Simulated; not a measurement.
```yaml
crystal:
  periodic: [false, false, false]
  atoms:
    - {symbol: C, position_ang: [-4.662695, 0.758664, -0.208518]}
    - {symbol: C, position_ang: [-3.726145, 0.815868, 0.974848]}
    - {symbol: C, position_ang: [-2.462485, -0.069797, 0.831860]}
    - {symbol: F, position_ang: [-1.808280, -0.114200, 2.037258]}
    - {symbol: C, position_ang: [-1.512959, 0.553966, -0.198760]}
    - {symbol: C, position_ang: [-0.282018, -0.371091, -0.356416]}
    - {symbol: F, position_ang: [-0.694239, -1.584457, -0.862096]}
    - {symbol: C, position_ang: [0.686990, 0.256650, -1.326724]}
    - {symbol: C, position_ang: [1.893276, -0.716860, -1.597408]}
    - {symbol: F, position_ang: [2.654662, -0.092753, -2.538597]}
    - {symbol: C, position_ang: [2.725036, -1.121037, -0.418941]}
    - {symbol: C, position_ang: [3.152986, 0.048202, 0.515685]}
    - {symbol: C, position_ang: [4.265788, -0.310952, 1.456182]}
    - {symbol: F, position_ang: [3.521028, 1.108459, -0.286144]}
    - {symbol: H, position_ang: [-4.290448, 1.309826, -1.087081]}
    - {symbol: H, position_ang: [-5.615477, 1.246392, 0.066362]}
    - {symbol: H, position_ang: [-4.896586, -0.274932, -0.506562]}
    - {symbol: H, position_ang: [-4.196342, 0.384160, 1.882791]}
    - {symbol: H, position_ang: [-3.432277, 1.846888, 1.231278]}
    - {symbol: H, position_ang: [-2.732752, -1.100333, 0.544598]}
    - {symbol: H, position_ang: [-1.180128, 1.544969, 0.147303]}
    - {symbol: H, position_ang: [-2.024804, 0.663215, -1.167511]}
    - {symbol: H, position_ang: [0.147504, -0.549397, 0.645522]}
    - {symbol: H, position_ang: [1.106805, 1.203495, -0.951399]}
    - {symbol: H, position_ang: [0.207742, 0.441448, -2.299873]}
    - {symbol: H, position_ang: [1.419313, -1.610013, -2.065086]}
    - {symbol: H, position_ang: [2.191614, -1.868741, 0.190173]}
    - {symbol: H, position_ang: [3.647625, -1.583914, -0.811255]}
    - {symbol: H, position_ang: [2.241166, 0.369749, 1.066122]}
    - {symbol: H, position_ang: [5.177464, -0.576242, 0.898014]}
    - {symbol: H, position_ang: [4.500359, 0.551778, 2.099196]}
    - {symbol: H, position_ang: [3.978263, -1.159036, 2.095189]}
basis:
  gaussian: {orbitals: def2-TZVP, initial_orbitals: start.molden}
total_charge: 1
magnetization: {spin_polarized: true, initial_magnetization: 1}
hamiltonian: {xc: pbe0, dispersion: d4}
scf: {omitted_lower_state_checks: [starts]}
output: {orbitals: {seedname: orbitals}}
```

The file start.molden holds the orbitals of an earlier run on this structure, at another level or in another basis.

```sh
$ dft run in.yaml --threads 4 --pin off --events-out ev --progress --plain --max-ram 6963MiB
```

**Question.** Does this run fit into the memory that it is given?

**Answer.** No. It has 542 basis functions, and the program plans for 9 GiB where 7 GiB are given.

Run time: the PBE0-D4/def2-TZVP single point behind this (32 atoms in its input) lasted 15 s of wall time on 4 threads of Arm Neoverse V2. The host was shared, and the program was a development build.
